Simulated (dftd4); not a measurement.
Here is a job for dftd4.
```
$ dftd4 mol.xyz --func pbe --charge 1 --json dftd4.json --noedisp --property

# file mol.xyz
8

N      1.14797274     0.20018934     0.03700286
C      0.00000738    -0.40400940     0.15397542
N     -1.14797868     0.12474531    -0.16084144
H      1.21954645     1.14751701    -0.31697552
H      2.01157036    -0.25676282     0.29638706
H      0.00002593    -1.41964718     0.54105366
H     -1.21958691     1.06736807    -0.52715794
H     -2.01155856    -0.38896122    -0.05028975
```

Question: What is the computed dispersion energy (D4 for pbe run with dftd4)?

Answer: -1.67 kcal/mol

Question: What partial charges in atom order does D4 for pbe give?

Answer: N1 -0.54, C2 0.33, N3 -0.54, H4 0.38, H5 0.38, H6 0.23, H7 0.38, H8 0.38
